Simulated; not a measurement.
The numbers below are computed, except where a source is named.
These are the eigenvalues of the occupied orbitals of an atom or ion with whole-number occupations (eV). Code: a radial shooting solver on a logarithmic mesh with Libxc functionals. Model: Dirac Kohn-Sham, relativistic LDA (MacDonald-Vosko exchange, VWN5 correlation), spin-unpolarised, spherical densities, finite nucleus; Fermi nuclear charge, rms radius of each element as measured or else 0.836 A^(1/3) + 0.57 fm.

1s1/2: -96078.20
2s1/2: -18334.65
2p1/2: -17694.88
2p3/2: -15132.09
3s1/2: -5306.770
3p1/2: -5014.509
3p3/2: -4432.571
3d3/2: -3953.095
3d5/2: -3829.819
4s1/2: -2018.370
4p1/2: -1888.845
4p3/2: -1728.225
4d3/2: -1517.364
4d5/2: -1485.439
4f5/2: -1215.989
4f7/2: -1207.331

Which element is it, and in what charge state? The configuration may be excited. Open shells, if any, fill j = l - 1/2 first.

Answer. Z = 85, astatine, charge +32: At32+ in [Kr] 4d10 4f7. The list shows which subshells hold electrons but not how many an open one holds; the 1s level, -3530.8 hartree, gives Z - s = 84.0 by -(Z - s)^2/2, which with screening and relativity narrows Z to a few neighbours, and the depths of the outer levels then fix element, charge and occupations together.

Timing: the run behind this took 0.09 s on one thread (processor not recorded).
